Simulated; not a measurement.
## CH2FGe−: structure from calculated spectroscopic constants

These gas-phase data were calculated for one isomer of CH2FGe− at PBE0-D3(BJ)/def2-SVPD (harmonic, unscaled wavenumbers; equilibrium rotational constants with average atomic masses):

```
rotational constants            : 15.17, 7.036, 4.806 GHz
all wavenumbers above 1500 cm⁻¹ : 3174, 3073
```

Candidates:

(1) `[H]/[C-]=[GeH]\[F]`, a singlet
(2) `[CH2]=[Ge-][F]`, a singlet
(3) `[H]/[Ge-]=[CH]/F`, a singlet

Task: Which candidate do the data belong to?

Result: Candidate (2). No mode falls between 1900 and 2250 cm⁻¹, where the Ge–H stretch of (1) would stand. 2 modes lie between 2750 and 3290 cm⁻¹, one for each C–H bond, while (3) has 1.

The same quantities for all candidates:

|  | rotational constants (GHz) | wavenumbers above 1500 cm⁻¹ | E above the lowest, PBE0-D3(BJ)/def2-SVPD (kcal/mol) |
| --- | --- | --- | --- |
| (1) | 34.47, 5.522, 4.76 | 3036, 2086 | 52.5 |
| (2) | 15.17, 7.036, 4.806 | 3174, 3073 | 0.0 |
| (3) | 48.86, 3.614, 3.365 | 3100, 1786 | 43.5 |

Harmonic stretches to hydrogen usually lie a few per cent above observed fundamentals. Each candidate is one conformer. Programs: an electronic-structure code.

Run times: 6 timed runs behind this (inputs of 5 atoms) took 14 to 50 s of wall time each (median 28 s), on 2 threads of Intel Xeon Platinum 8375C (Ice Lake). Launch command: `dft run input.yaml --threads 2 --pin off --max-ram 4350MiB --events-out events.jsonl --progress --plain --runs-dir runs`. The hosts were shared, so the times are rough. The program was a development build.
